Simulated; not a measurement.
Cost and result up the ladder for (LiOMe)2 ring (C₂H₆Li₂O₂) (12 atoms). Total charge 0; singlet. Geometry: r2SCAN-D4/def2-SVP.

```xyz
12

Li    0.784   -0.050   -0.810
O    -0.307    1.281   -0.380
C    -0.614    2.570   -0.762
Li   -0.785    0.050    0.810
O     0.306   -1.282    0.379
C     0.614   -2.570    0.762
H    -1.614    2.658   -1.249
H     0.111    2.996   -1.493
H    -0.631    3.290    0.090
H     1.614   -2.657    1.250
H     0.632   -3.290   -0.090
H    -0.111   -2.996    1.493
```

The program on 4 threads of Arm Neoverse V1 on a shared host. Times are rough, and most runs start from the orbitals of an earlier one. ωB97M-V/def2-TZVP serves as the yardstick here, not as an exact answer. Differences are given only for rows in sets of like size (and for xTB, whose basis is part of the method), since another set adds its own error. Binding counts from free atoms at the same level (Li doublet, O triplet, C triplet, H doublet; other spins of the atoms weren't run), without zero-point energy or a counterpoise term.

B3LYP takes the VWN-RPA correlation. Correlated methods freeze 4 core orbitals; core or outer-core shells of Li are correlated, in sets that lack core-valence functions.

Correlated methods converge slowly with the basis.

```
                          level  functions  wall time  binding energy per atom (eV)  difference from ωB97M-V/def2-TZVP (eV)
                      HF/STO-3G         36     0.15 s                          3.18                                       –
                       HF/6-31G         66     0.25 s                          2.56                                       –
                   HF/def2-TZVP        188      0.8 s                          2.68                                   -1.09
                PBE-D4/def2-SVP        104      0.9 s                          3.88                                       –
                 B3LYP-D4/6-31G         66      0.9 s                          3.68                                       –
               PBE0-D4/def2-SVP        104      1.1 s                          3.79                                       –
               PBE-D4/def2-TZVP        188      1.4 s                          3.82                                    0.04
            revPBE-D4/def2-TZVP        188      1.4 s                          3.71                                   -0.06
              BLYP-D4/def2-TZVP        188      1.6 s                          3.77                                    0.00
             BHLYP-D4/def2-TZVP        188      1.8 s                          3.63                                   -0.14
PBE0-D4/def2-TZVP (with forces)        188      2.6 s                          3.73                                   -0.04
           r2SCAN0-D4/def2-TZVP        188        3 s                          3.68                                   -0.09
              ωB97M-V/def2-TZVP        188      6.5 s                          3.77                                    0.00
              CCSD(T)/def2-TZVP        188       59 s                          3.62                                   -0.15
```
